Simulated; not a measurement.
Es I, 99 electrons, occupied as [Rn] 5f11 7s2 (the NIST ground configuration).

Calculated with a radial shooting solver on a logarithmic mesh with Libxc functionals: Dirac Kohn-Sham, LDA (Slater exchange, Perdew-Wang correlation), spin-unpolarised, spherical densities, finite nucleus; open shells are shared between the two j in proportion to 2j + 1; Fermi nuclear charge, rms radius 5.85 fm (estimated from 0.836 A^(1/3) + 0.57 fm).

Energy parts (eV):
part                       energy
total                  -923911.37
kinetic                1180283.15
electron-nucleus      -2430935.31
Hartree                 341254.86
exchange-correlation    -14514.07

Orbitals (lengths in bohr, moments of r in powers of bohr; r(max) is where P^2 peaks; r(90%) holds 90 % of the orbital's charge):
orbital     occ.  eigenvalue (eV)  r(90%)    r(max)      <r^2>
1s1/2          2        -138487.9  0.0228  0.007073  0.0002118
2s1/2          2        -26615.33  0.0802   0.04328   0.003079
2p1/2          2        -25776.51  0.0689   0.03014   0.002078
2p3/2          4        -20233.34  0.0838   0.04003   0.003234
3s1/2          2        -6871.292   0.195    0.1227    0.01999
3p1/2          2        -6477.900   0.187    0.1129    0.01777
3p3/2          4        -5176.457   0.214    0.1324    0.02381
3d3/2          4        -4551.958   0.191    0.1011    0.01769
3d5/2          6        -4299.716   0.198    0.1062    0.01927
4s1/2          2        -1820.992   0.407    0.2721    0.09130
4p1/2          2        -1637.802   0.408    0.2671    0.09004
4p3/2          4        -1285.885   0.461    0.3041     0.1160
4d3/2          4        -994.7627   0.464    0.2907     0.1131
4d5/2          6        -931.9104   0.479    0.3010     0.1211
4f5/2          6        -547.9029   0.473    0.2513     0.1101
4f7/2          8        -530.5539   0.480    0.2557     0.1138
5s1/2          2        -416.3599   0.816    0.5541     0.3742
5p1/2          2        -340.8158   0.847    0.5654     0.3990
5p3/2          4        -249.9149   0.963    0.6395     0.5154
5d3/2          4        -138.9852    1.08    0.6782     0.6265
5d5/2          6        -125.5129    1.12    0.7017     0.6750
6s1/2          2         -57.8666    1.82     1.165      1.835
6p1/2          2         -35.5269    2.07     1.263      2.309
6p3/2          4         -21.7166    2.52     1.485      3.361
5f5/2    4.71429          -5.6054    1.85    0.8403      1.636
7s1/2          2          -4.2214    5.71     3.210      16.85
5f7/2    6.28571          -3.8193    1.96    0.8586      1.824
7p1/2          0          -1.4111    8.04     4.279      32.43
6d3/2          0          -1.1147    6.05     2.279      16.24
7p3/2          0          -0.7853    9.87     5.258      48.96
6d5/2          0          -0.7021    6.97     2.530      21.45

The highest occupied level is 5f7/2 at -3.819 eV. The electron density at the nucleus is 1.115e+07 e/bohr^3. For comparison, the ionisation energy in NIST's Atomic Spectra Database is 6.368 eV (measured). In exact Kohn-Sham theory the highest level is minus the ionisation energy, but local and semilocal functionals leave it too shallow, through self-interaction and a potential that decays too fast; potentials with the right tail come closer. The density falls to 0.001 e/bohr^3 at r = 5.03 bohr.

Beside tabulated values, note that spin-unpolarised runs miss the spin-polarisation part of the exchange energy of open shells.

Time and hardware: the calculation behind this took 0.21 s of wall time on one thread (processor not recorded).
